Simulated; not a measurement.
Results of a calculation; reference values are marked as such.
Species: Mc+. Configuration: [Rn] 5f14 6d10 7p(up 1.5, down 1.5) 7s(up 0.5, down 0.5) (fractional occupations, a model configuration). Level of theory: scalar-relativistic Kohn-Sham, r2SCAN, spin-polarised, spherical densities, finite nucleus; meta-GGA in the generalised Kohn-Sham scheme; Fermi nuclear charge, rms radius 6.1 fm (estimated from 0.836 A^(1/3) + 0.57 fm) (a radial shooting solver on a logarithmic mesh with Libxc functionals).

Unscreened Slater integrals over Kohn-Sham orbitals (cm^-1). They are taken over the spin-up orbitals.

integral,value
"F0(7p,7p)",67855
"F2(7p,7p)",37108
"F0(7p,7s)",77884
"G1(7p,7s)",38350
"F0(7p,6d)",82620
"F2(7p,6d)",28540
"G1(7p,6d)",12073
"G3(7p,6d)",9889.0
"F0(7p,6p)",85343
"F2(7p,6p)",20912
"G0(7p,6p)",3184.7
"G2(7p,6p)",4470.3
"F0(7s,7s)",98052
"F0(7s,6d)",110810
"G2(7s,6d)",36593
"F0(7s,6p)",118000
"G1(7s,6p)",14731
"F0(6d,6d)",136430
"F2(6d,6d)",73247
"F4(6d,6d)",49553
"F0(6d,6p)",153770
"F2(6d,6p)",77512
"G1(6d,6p)",88511
"G3(6d,6p)",56124
"F0(6p,6p)",182820
"F2(6p,6p)",100350

Derived for the open shells (J is the average intra-shell exchange parameter used in DFT+U). 7p: J = F2/5 = 7422 cm^-1.

Time and hardware: the run behind this took 0.36 s of wall time on one thread (processor not recorded).
